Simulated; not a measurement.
Bk LXIX, 29 electrons, occupied as [Ar] 3d10 4s1 (the NIST ground configuration). Method: scalar-relativistic Kohn-Sham, LDA (Slater exchange, Perdew-Wang correlation), spin-polarised, spherical densities, point nucleus; open shells are filled with parallel spins first (spin-orbit coupling, left out, can overturn this in heavy ions); computed with a radial shooting solver on a logarithmic mesh with Libxc functionals.

Normalised radial functions P(r) = r R(r), r in bohr:

```
   r/bohr * 3p down, o 4s down (the largest magnitude, 2.9, reaches the edge; | marks zero, & curves that meet)
0.0005172                             *  o
0.0006522                             *  o
0.0008225                             *  o
 0.001046                             *   o
 0.001319                             *   o
 0.001663                             |*   o
 0.002097                             |*   o
 0.002666                             |*    o
 0.003362                             | *   o
  0.00424                             | *    o
 0.005348                             |  *   o
 0.006798                             |    *o
 0.008573                             |    o*
  0.01081                             |  o    *
  0.01363                             o          *
  0.01733                          o  |            *
  0.02186                       o     |               *
  0.02757                    o        |                *
  0.03477                   o         |               *
   0.0442                      o      |          *
  0.05574                           o |  *
  0.07029                     *       |     o
  0.08864          *                  |            o
   0.1118   *                         |            o
   0.1421  *                          |    o
   0.1792        *           o        |
    0.226         o       *           |
    0.285        o               *    |
   0.3624               o            *|
    0.457                       o     *
   0.5763                            o*
   0.7268                             &
```

3p down: eigenvalue -9383.9 eV, 1 radial node at r = 0.0600 bohr, <r> = 0.138 bohr, 90 % of the charge inside 0.206 bohr. 4s down (empty): eigenvalue -5343.2 eV, 3 radial nodes at r = 0.0139, 0.0585, 0.155 bohr, <r> = 0.262 bohr, 90 % of the charge inside 0.371 bohr.

Cost: the calculation behind this took 0.16 s of wall time on one thread (processor not recorded).
